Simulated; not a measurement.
Values are calculated unless marked as measured or tabulated.
Species: Ge. Configuration: [Ar] 3d10 4s2 4p(up 1.75, down 0.25) (fractional occupations, a model configuration). Level of theory: scalar-relativistic Kohn-Sham, LDA (Slater exchange, Perdew-Wang correlation), spin-polarised, spherical densities, point nucleus (a radial shooting solver on a logarithmic mesh with Libxc functionals).

Radial electron density D(r) = 4 pi r^2 rho(r):

```
   r/bohr * D(r) (the largest magnitude, 45.3, reaches the edge; | marks zero)
 0.006354 |         *
 0.008407 |              *
  0.01104 |                     *
   0.0146 |                             *
  0.01932 |                                      *
  0.02556 |                                            *
  0.03382 |                                               *
  0.04475 |                                            *
  0.05921 |                                       *
  0.07834 |                                      *
   0.1037 |                                              *
   0.1372 |                                                      *
   0.1815 |                                                   *
   0.2401 |                                    *
   0.3152 |                           *
    0.417 |                               *
   0.5517 |                                 *
     0.73 |                        *
   0.9659 |            *
    1.278 |     *
    1.691 |  *
    2.237 | *
     2.96 |*
    3.917 |*
    5.183 *
    6.857 *
    9.073 *
```

D(r) has 3 maxima, at r = 0.0330, 0.149, 0.518 bohr, and minima at 0.0695, 0.325 bohr, inside which lie 2.08, 10.95 electrons.

Timing: the calculation behind this took 0.14 s of wall time on one thread (processor not recorded).
